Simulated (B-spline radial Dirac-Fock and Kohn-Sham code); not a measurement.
# Scattering functions of Pr

System: atomic praseodymium, [Xe] 4f2 5d1 6s2 (an excited configuration).

Level of theory: Dirac-Fock densities; a radial B-spline solver. f₀ is the Fourier transform of the spherical electron density, S the Waller-Hartree incoherent function, and s = sin θ/λ. The electron scattering factor follows from the Mott-Bethe formula f_e = 0.023934 Å⁻¹·(Z − f₀)/s².

```tsv
s (Å⁻¹)	f₀	S	f_e (Å)
0	59.000	0.000	–
0.05	57.414	2.084	15.182
0.1	54.104	5.019	11.719
0.15	50.632	7.645	8.901
0.2	47.264	10.191	7.022
0.25	44.031	12.570	5.732
0.3	41.030	14.808	4.779
0.35	38.325	16.883	4.039
0.4	35.916	18.743	3.453
0.45	33.762	20.382	2.983
0.5	31.811	21.844	2.603
0.6	28.365	24.454	2.037
0.7	25.410	26.848	1.641
0.8	22.914	29.096	1.350
0.9	20.862	31.202	1.127
1	19.207	33.153	0.952
1.1	17.866	34.932	0.814
1.2	16.751	36.526	0.702
1.4	14.891	39.177	0.539
1.6	13.227	41.260	0.428
1.8	11.645	42.971	0.350
2	10.178	44.440	0.292
2.5	7.370	47.409	0.198
3	5.816	49.654	0.141
3.5	4.991	51.385	0.106
4	4.432	52.747	0.082
5	3.447	54.691	0.053
6	2.596	55.911	0.037
```

f₀ starts at the number of electrons, 59, and has fallen to half at s ≈ 0.57 Å⁻¹. The sum of ⟨r²⟩ over the electrons is 96.37 bohr². It fixes the forward electron scattering factor, f_e(0) = (a₀/3)Σ⟨r²⟩ = 16.998 Å.

Values without a named source are computed, but for edge energies of neutral atoms, which are taken from tables.
